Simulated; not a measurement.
Neutral beryllium, configuration [He] 2s2.

Method: scalar-relativistic Kohn-Sham, HCTH/407, spin-unpolarised, spherical densities, point nucleus; computed with a radial shooting solver on a logarithmic mesh with Libxc functionals.

Energy parts (hartree):
total: -14.67722
kinetic: 14.55887
electron-nucleus: -33.63990
Hartree: 7.17081
exchange-correlation: -2.76701

Orbitals (lengths in bohr, moments of r in powers of bohr; r(90%) holds 90 % of the orbital's charge):
| orbital | occ. | eigenvalue (hartree) | <r> | <r^2> | <1/r> | r(90%) |
|---|---|---|---|---|---|---|
| 1s | 2 | -3.92074 | 0.4191 | 0.2392 | 3.667 | 0.755 |
| 2s | 2 | -0.21129 | 2.615 | 8.235 | 0.5384 | 4.18 |

The highest occupied level is 2s at -5.749 eV. The density falls to 0.001 e/bohr^3 at r = 4.12 bohr. For comparison, the ionisation energy in NIST's Atomic Spectra Database is 9.323 eV (measured). In exact Kohn-Sham theory the highest level is minus the ionisation energy, but local and semilocal functionals leave it too shallow, through self-interaction and a potential that decays too fast; potentials with the right tail come closer. Summed over all electrons, <r^2> = 16.95 bohr^2, which gives a Langevin (diamagnetic) susceptibility term of -13.4 x 10^-6 cm^3/mol.

Run time: the run behind this needed 0.04 s of wall time on one thread (processor not recorded).
